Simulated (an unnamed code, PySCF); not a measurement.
C₃H₉Cl₂GaSi (SMILES C[Si](C)(C)[Ga]([Cl])[Cl]), singlet, geometry from GFN2-xTB (such geometries of metal compounds can be far from the true shape), with bond 3-1 at 2.4 times its length. Base run: CASSCF(2,3)/STO-3G (PySCF).

Here is a job for PySCF.
```python
from pyscf import gto, scf, mcscf
import numpy

mol = gto.Mole()
mol.atom = '''
    Ga    0.00568453    0.69768318   -0.06781952
    Cl    1.49887905    1.81000167   -1.10956960
    Cl   -3.54799302    3.88387657    1.78558864
    Si   -0.01259891   -1.73407519    0.17964926
    C    -1.84152077   -2.25016476    0.39554746
    C     1.03533707   -2.14796250    1.72934690
    C     0.76154698   -2.45178238   -1.41573794
    H    -1.95231970   -3.31229265    0.59044559
    H    -2.28810635   -1.70721615    1.22531291
    H    -2.41287454   -2.00953662   -0.49824022
    H     0.60543391   -1.67965763    2.61242111
    H     2.04798219   -1.76766889    1.61159942
    H     1.09752744   -3.21636579    1.91277321
    H     1.74021989   -2.00942931   -1.58738261
    H     0.14080947   -2.21956906   -2.27833846
    H     0.88361429   -3.52944422   -1.36890679
'''
mol.basis = 'sto-3g'
mol.verbose = 4
mol.build()

mf = scf.RHF(mol)
mf.kernel()
mc = mcscf.CASSCF(mf, 3, 2)
mc.fix_spin_(ss=0.0)
mc.kernel()
occ = numpy.linalg.eigvalsh(mc.fcisolver.make_rdm1(mc.ci, mc.ncas, mc.nelecas))[::-1]
ss = mc.fcisolver.spin_square(mc.ci, mc.ncas, mc.nelecas)[0]
print('natural occupations', occ.round(4), ' <S^2>', round(ss, 4))
```

Programs used: unnamed code, PySCF; a row that names a program was run with it.

Each row names what was changed in the base input (with any setting that the change needs).

| change | ΔE vs base (kcal/mol) | natural occupations | <S^2> of the state | outcome |
|---|---|---|---|---|
| base | 0.000 | 1.00 1.00 0.00 | 0.00 | converged |
| code = unnamed | 0.014 | - | - | converged |
| solver = newton | 0.000 | 1.00 1.00 0.00 | 0.00 | converged |
| active space = 4 electrons, 4 orbitals | - | - | - | not converged |
| active space = 8 electrons, 8 orbitals | - | - | - | not converged |
| orbitals = fixed (CASCI) | 75.2 | 1.03 0.97 0.00 | 0.00 | converged |
| correction = SC-NEVPT2 | … | 1.00 1.00 0.00 | 0.00 | converged |
| fix_spin_ = off | 0.000 | 1.00 1.00 0.00 | 0.00 | converged |
| active space = 6 electrons, 5 orbitals | - | - | - | not converged |
| conv_tol = 1e-5 | 0.003 | 1.00 1.00 0.00 | 0.00 | converged |
| orbitals = fixed (CASCI); correction = SC-NEVPT2 | … | 1.03 0.97 0.00 | 0.00 | converged |

### Question
Fill in the missing entries.

### Answer

- correction = SC-NEVPT2, ΔE vs base (kcal/mol): -142.7
- orbitals = fixed (CASCI); correction = SC-NEVPT2, ΔE vs base (kcal/mol): -83.2

Active orbitals are taken around the Fermi level unless the row says otherwise; CASSCF can end in different local minima, and two programs can end on different orbitals. State-averaged rows give the lowest state.
